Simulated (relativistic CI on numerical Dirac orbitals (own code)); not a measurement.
Electric-dipole transitions in Rf22+

Calculated at this level of theory: Dirac-Coulomb-Breit CI, orbitals from a KLI potential per configuration, QED by a radiative potential, unscaled Slater integrals (own radial code, finite nucleus).

Configurations in the expansion (outside the closed core [Xe] 4f14): 5d¹⁰5f²6s², 5d¹⁰5f³6s, 5d¹⁰5f²6s6p, 5d¹⁰5f6s²6p, 5d¹⁰5f²6s6d, 5d¹⁰5f6s6p², 5d¹⁰5f6s²5g, 5d⁹5f³6s², 5d¹⁰5f³6d, 5d¹⁰5f6s²6d, 5d¹⁰5f²6s6f, 5d¹⁰6s²6p², 5d¹⁰6s6p³, 5d¹⁰6s6p²6d, 5d¹⁰6s²6d², 5d¹⁰6s6p6d², 5d¹⁰6s6d³. Double excitations out of closed p, d and f shells are left out; levels of such configurations are missing from the list, as are those of other unlisted configurations, and high levels can miss mixing partners.

```
λ vac (nm)                 Lower                   Upper   A (s⁻¹)  E lower (eV)  E upper (eV)
    14.273    5d¹⁰5f²6s² ³H4 [1]  5d¹⁰5f²6s6p ³G°3 [199]  6.70e+10        0.0000       86.8665
    14.381    5d¹⁰5f²6s² ³H4 [1]  5d¹⁰5f²6s6p ³H°5 [196]  4.49e+09        0.0000       86.2157
    14.410    5d¹⁰5f²6s² ³H4 [1]  5d¹⁰5f²6s6p ⁵D°4 [194]  1.19e+10        0.0000       86.0407
    14.507    5d¹⁰5f²6s² ³H4 [1]  5d¹⁰5f²6s6p ³G°3 [191]  2.42e+10        0.0000       85.4627
    14.552    5d¹⁰5f²6s² ³F2 [2]  5d¹⁰5f²6s6p ³G°3 [199]  6.51e+10        1.6665       86.8665
    14.575    5d¹⁰5f²6s² ³H4 [1]  5d¹⁰5f²6s6p ³H°4 [189]  3.61e+10        0.0000       85.0656
    14.606    5d¹⁰5f²6s² ³F2 [2]  5d¹⁰5f²6s6p ³D°1 [198]  5.65e+10        1.6665       86.5503
    14.649    5d¹⁰5f²6s² ³H4 [1]  5d¹⁰5f²6s6p ³G°3 [186]  3.68e+10        0.0000       84.6353
    14.679    5d¹⁰5f²6s² ³H4 [1]  5d¹⁰5f²6s6p ³G°5 [185]  3.34e+10        0.0000       84.4626
    14.680    5d¹⁰5f²6s² ³F2 [2]  5d¹⁰5f²6s6p ³F°2 [195]  1.45e+11        1.6665       86.1235
    14.738    5d¹⁰5f²6s² ³H4 [1]  5d¹⁰5f²6s6p ³I°5 [183]  1.44e+11        0.0000       84.1283
    14.796    5d¹⁰5f²6s² ³F2 [2]  5d¹⁰5f²6s6p ³G°3 [191]  6.53e+10        1.6665       85.4627
    14.800    5d¹⁰5f²6s² ³H4 [1]  5d¹⁰5f²6s6p ³F°3 [182]  4.86e+09        0.0000       83.7742
    14.822    5d¹⁰5f²6s² ³F2 [2]  5d¹⁰5f²6s6p ³D°1 [190]  6.94e+10        1.6665       85.3139
    14.896    5d¹⁰5f²6s² ³H4 [1]  5d¹⁰5f²6s6p ⁵F°4 [178]  6.37e+10        0.0000       83.2321
    14.943    5d¹⁰5f²6s² ³F2 [2]  5d¹⁰5f²6s6p ³G°3 [186]  6.61e+09        1.6665       84.6353
    14.956    5d¹⁰5f²6s² ³H4 [1]  5d¹⁰5f²6s6p ³G°3 [175]  5.23e+10        0.0000       82.8974
    15.015    5d¹⁰5f²6s² ³F2 [2]  5d¹⁰5f²6s6p ⁵S°2 [184]  1.33e+10        1.6665       84.2402
    15.035    5d¹⁰5f²6s² ³H4 [1]  5d¹⁰5f²6s6p ³H°4 [174]  5.06e+10        0.0000       82.4626
    15.124    5d¹⁰5f²6s² ³H5 [3]  5d¹⁰5f²6s6p ³H°5 [196]  3.11e+10        4.2397       86.2157
    15.137    5d¹⁰5f²6s² ³F3 [5]  5d¹⁰5f²6s6p ⁵D°3 [200]  4.23e+09        5.2572       87.1674
    15.157    5d¹⁰5f²6s² ³H5 [3]  5d¹⁰5f²6s6p ⁵D°4 [194]  5.16e+09        4.2397       86.0407
    15.220    5d¹⁰5f²6s² ³F2 [2]  5d¹⁰5f²6s6p ³D°1 [177]  4.98e+10        1.6665       83.1253
    15.255    5d¹⁰5f²6s² ³H5 [3]  5d¹⁰5f²6s6p ³H°6 [192]  2.15e+09        4.2397       85.5156
    15.263    5d¹⁰5f²6s² ³F2 [2]  5d¹⁰5f²6s6p ³G°3 [175]  2.58e+10        1.6665       82.8974
    15.297    5d¹⁰5f²6s² ¹G4 [4]  5d¹⁰5f²6s6p ³H°5 [196]  9.08e+09        5.1662       86.2157
    15.330    5d¹⁰5f²6s² ¹G4 [4]  5d¹⁰5f²6s6p ⁵D°4 [194]  3.51e+09        5.1662       86.0407
    15.348    5d¹⁰5f²6s² ³F3 [5]  5d¹⁰5f²6s6p ⁵D°4 [194]  1.07e+10        5.2572       86.0407
    15.413    5d¹⁰5f²6s² ³H4 [1]  5d¹⁰5f²6s6p ³F°4 [169]  1.84e+10        0.0000       80.4412
    15.441    5d¹⁰5f²6s² ¹G4 [4]  5d¹⁰5f²6s6p ³G°3 [191]  5.80e+09        5.1662       85.4627
    15.643    5d¹⁰5f²6s² ³H5 [3]  5d¹⁰5f²6s6p ⁵G°6 [179]  2.41e+09        4.2397       83.4968
    15.661    5d¹⁰5f²6s² ³H6 [7]  5d¹⁰5f²6s6p ³H°5 [196]  4.61e+09        7.0458       86.2157
    15.755    5d¹⁰5f²6s² ³H6 [7]  5d¹⁰5f²6s6p ³I°7 [193]  4.53e+09        7.0458       85.7400
    15.813    5d¹⁰5f²6s² ³F3 [5]  5d¹⁰5f²6s6p ⁵D°2 [180]  4.80e+09        5.2572       83.6636
    15.893    5d¹⁰5f²6s² ³H5 [3]  5d¹⁰5f²6s6p ⁵G°5 [172]  4.09e+09        4.2397       82.2497
    15.940    5d¹⁰5f²6s² ³H4 [1]  5d¹⁰5f²6s6p ⁵G°3 [162]  4.25e+09        0.0000       77.7833
    16.040    5d¹⁰5f²6s² ¹G4 [4]  5d¹⁰5f²6s6p ³H°4 [174]  2.87e+09        5.1662       82.4626
    16.289    5d¹⁰5f²6s² ³F2 [2]  5d¹⁰5f²6s6p ⁵G°3 [162]  3.46e+09        1.6665       77.7833
    16.518    5d¹⁰5f²6s² ³H6 [7]  5d¹⁰5f²6s6p ³H°6 [171]  3.21e+09        7.0458       82.1039
    31.851  5d¹⁰5f6s²6p ³G4 [95]  5d¹⁰5f6s6p² ³G°3 [152]  9.55e+09       29.8532       68.7800
    31.998  5d¹⁰5f6s²6p ³G3 [70]  5d¹⁰5f6s6p² ³F°3 [150]  6.00e+09       24.0218       62.7691
    32.526  5d¹⁰5f6s²6p ³D3 [94]  5d¹⁰5f6s6p² ³F°4 [151]  6.99e+09       29.2617       67.3802
    32.587  5d¹⁰5f6s²6p ³G3 [70]  5d¹⁰5f6s6p² ³F°2 [149]  9.43e+09       24.0218       62.0694
    33.039  5d¹⁰5f6s²6p ³G4 [95]  5d¹⁰5f6s6p² ³F°4 [151]  5.34e+09       29.8532       67.3802
    33.301  5d¹⁰5f6s²6p ³F2 [79]  5d¹⁰5f6s6p² ³F°3 [150]  6.20e+09       25.5383       62.7691
```

Terms are leading LS components. Brackets give the number of a level in order of energy, since labels repeat. The list gives strong lines, with weight on those to low levels, without lines whose two gauges differ by over a factor of 2.5, among the lowest 200 of 1821 levels, so that lines to higher ones, which can be the strongest, are missing. Levels whose partners in the same complex of configurations lie outside the list can be far off, and so can their lines. Rates are taken at the computed energies, electric ones in the length gauge.

At this charge transitions that keep the count of f electrons are usually good to a few per cent. Terms inside the open d or f shell come out 10 to 20 % too wide with unscaled integrals. Levels that differ in their count of f electrons can be misplaced by several ten thousand cm⁻¹, since the correlation energy of f electrons is missing or only estimated; rates across such gaps can be off by orders of magnitude.

LS names give the leading component of a level, which can be under half, so a name can repeat, a term be missing and a line seem to break the LS rules.

The calculation behind this took 3.9 s of wall time on one thread of Intel Xeon Platinum 8259CL (Skylake/Cascade Lake). The host was shared with other jobs, which can slow a run.
